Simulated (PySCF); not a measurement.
The aim was a calculation of H₆BP, charge -1, doublet, at a GFN2-xTB geometry (a state made from the parent by changing its charge; the spin is typed, not shown lowest) with DF-MP2/def2-SVP (PySCF).

Input for PySCF:
```python
from pyscf import gto, scf, mp

mol = gto.Mole()
mol.atom = '''
    B     0.35570845    1.09156483    0.71280750
    H     1.50335425    1.01912444    1.08091074
    H     0.18948822    2.01821308   -0.04335315
    H    -0.40969484    1.10650523    1.64660388
    P    -0.08458941   -0.51437826   -0.30816796
    H     0.23627096   -0.09732856   -1.74347058
    H    -1.42481888   -0.32757517   -0.65523751
    H    -0.60430069   -1.46108936    0.77302848
'''
mol.basis = 'def2-svp'
mol.charge = -1
mol.spin = 1
mol.verbose = 4
mol.build()

mf = scf.UHF(mol)
mf = mf.density_fit(auxbasis='def2-universal-jkfit')
mf.kernel()

pt = mp.MP2(mf, frozen=[1, 2, 3, 4, 5, 6])
pt.kernel()
print('E(MP2) = %.10f' % pt.e_tot)
```

It wrote (shortened):

```
PySCF version 2.14.0

[INPUT] verbose = 4
[INPUT] num. atoms = 8
[INPUT] num. electrons = 27
[INPUT] charge = -1
[INPUT] spin (= nelec alpha-beta = 2S) = 1
[INPUT] symmetry False subgroup None
[INPUT] Mole.unit = angstrom
[INPUT] Symbol           X                Y                Z      unit          X                Y                Z       unit  Magmom
[INPUT]  1 B      0.355708450000   1.091564830000   0.712807500000 AA    0.672191550694   2.062758575907   1.347010954536 Bohr   0.0
[INPUT]  2 H      1.503354250000   1.019124440000   1.080910740000 AA    2.840927800701   1.925866078451   2.042625263701 Bohr   0.0
[INPUT]  3 H      0.189488220000   2.018213080000  -0.043353150000 AA    0.358080839631   3.813869982215  -0.081925580137 Bohr   0.0
[INPUT]  4 H     -0.409694840000   1.106505230000   1.646603880000 AA   -0.774211042248   2.090991840099   3.111630368846 Bohr   0.0
[INPUT]  5 P     -0.084589410000  -0.514378260000  -0.308167960000 AA   -0.159850817939  -0.972034035830  -0.582353044766 Bohr   0.0
[INPUT]  6 H      0.236270960000  -0.097328560000  -1.743470580000 AA    0.446487405588  -0.183924322498  -3.294681902437 Bohr   0.0
[INPUT]  7 H     -1.424818880000  -0.327575170000  -0.655237510000 AA   -2.692517460310  -0.619027356508  -1.238219440442 Bohr   0.0
[INPUT]  8 H     -0.604300690000  -1.461089360000   0.773028480000 AA   -1.141962800986  -2.761058733916   1.460812113689 Bohr   0.0

nuclear repulsion = 58.1493174256517
number of shells = 32
number of NR pGTOs = 102
number of NR cGTOs = 62
basis = def2-svp
ecp = {}

******** <class 'pyscf.df.df_jk.DFUHF'> ********
method = DFUHF
initial guess = minao
damping factor = 0
level_shift factor = 0
DIIS = <class 'pyscf.scf.diis.CDIIS'>
diis_start_cycle = 1
diis_space = 8
diis_damp = 0
SCF conv_tol = 1e-09
SCF conv_tol_grad = None
SCF max_cycles = 50
direct_scf = False
number electrons alpha = 14  beta = 13
Set gradient conv threshold to 3.16228e-05
******** <class 'pyscf.df.df.DF'> ********
auxbasis = def2-universal-jkfit
init E= -368.513972993596

cycle= 1 E= -368.652902721697  delta_E= -0.139  |g|= 0.187  |ddm|= 2.33
cycle= 2 E= -368.685832993513  delta_E= -0.0329  |g|= 0.0642  |ddm|= 0.367
cycle= 3 E= -368.690123265573  delta_E= -0.00429  |g|= 0.0252  |ddm|= 0.132
cycle= 4 E= -368.691049160559  delta_E= -0.000926  |g|= 0.00754  |ddm|= 0.0694
cycle= 5 E= -368.691181869894  delta_E= -0.000133  |g|= 0.00249  |ddm|= 0.0394
cycle= 6 E= -368.691198023215  delta_E= -1.62e-05  |g|= 0.0011  |ddm|= 0.0106
cycle= 7 E= -368.69120141116  delta_E= -3.39e-06  |g|= 0.000497  |ddm|= 0.0046
cycle= 8 E= -368.691202176622  delta_E= -7.65e-07  |g|= 0.000151  |ddm|= 0.00294
cycle= 9 E= -368.691202238712  delta_E= -6.21e-08  |g|= 4.96e-05  |ddm|= 0.000734
cycle= 10 E= -368.69120224473  delta_E= -6.02e-09  |g|= 2.03e-05  |ddm|= 0.000305
cycle= 11 E= -368.691202245849  delta_E= -1.12e-09  |g|= 7.93e-06  |ddm|= 0.000181
cycle= 12 E= -368.691202246049  delta_E= -2.01e-10  |g|= 3.33e-06  |ddm|= 5.11e-05
Extra cycle  E= -368.691202246071  delta_E= -2.21e-11  |g|= 2.24e-06  |ddm|= 7.96e-06
converged SCF energy = -368.691202246071  <S^2> = 0.77552155  2S+1 = 2.0253608

******** <class 'pyscf.mp.dfump2.DFUMP2'> ********
nocc = (np.int64(8), np.int64(7)), nmo = (56, 56)
frozen orbitals [1, 2, 3, 4, 5, 6]
E(DFUMP2) = -368.904129819623  E_corr = -0.212927573551384
E(SCS-DFUMP2) = -368.912152259254  E_corr = -0.220950013182662
E_corr(same-spin) = -0.0398804712449981
E_corr(oppo-spin) = -0.173047102306386
E(MP2) = -368.9041298196
```

Question: Diagnose this run.

Answer: The frozen orbitals were listed from 1, but PySCF counts from 0. The run ends without an error, but with the wrong result: -368.90413 Eh against -368.94836 Eh for the correct input (27.75 kcal/mol). Signs: MP2 correlation energy -0.2129 Eh in place of -0.2572 Eh. Mend: frozen=6.
```diff
-pt = mp.MP2(mf, frozen=[1, 2, 3, 4, 5, 6])
+pt = mp.MP2(mf, frozen=6)
 pt.kernel()
```
